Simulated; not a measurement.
The Al1–H4 bond of Al2Br2H4 (SMILES [AlH2][Br].[AlH2][Br]) is stretched (multiplicity 1, the rest rigid).
Geometry at rest (charge 0, multiplicity 1):
```
atom    x (Å)    y (Å)    z (Å)
----  -------  -------  -------
Al     1.7122   0.0132  -0.0090
Al    -1.7122  -0.0133  -0.0124
Br    -0.0139   1.7980  -0.0054
H      2.4186   0.0267   1.3889
H      2.3937   0.0103  -1.4194
Br     0.0139  -1.7979   0.0153
H     -2.4214  -0.0107   1.3842
H     -2.3908  -0.0267  -1.4241
```

Cores are frozen in the correlated methods. Filled d and f shells under p-block atoms count as core.

Codes used: unnamed code (Gaussian basis) for Hartree–Fock, density functionals and correlated methods.

Energies above the point at 1.566 Å (the B3LYP-D3(BJ) bond length), FIC-MRCISD+Q on CASSCF(2,2)/def2-SVP (kcal/mol): 5.26 at 1.410 Å; 3.29 at 1.723 Å; 86.57 at 5.012 Å.

### Question
Take the last value as the depth D of a Morse curve D(1 − e^(−a(R − R₀)))², fit a and R₀ to the two near points, and test it at 2.115 and 2.741 Å.

### Answer

With D = 86.6, both near points (counted from the curve's value at 1.566 Å) are met by a = 1.39 Å⁻¹ and R₀ = 1.568 Å, so k = 2Da² = 336 kcal/(mol Å²). The curve then gives 24.6 and 56.1 kcal/mol; the level itself gives 25.7 and 61.0, so Morse is off by -1.1 and -4.9.

The program is a quantum-chemistry and plane-wave code.
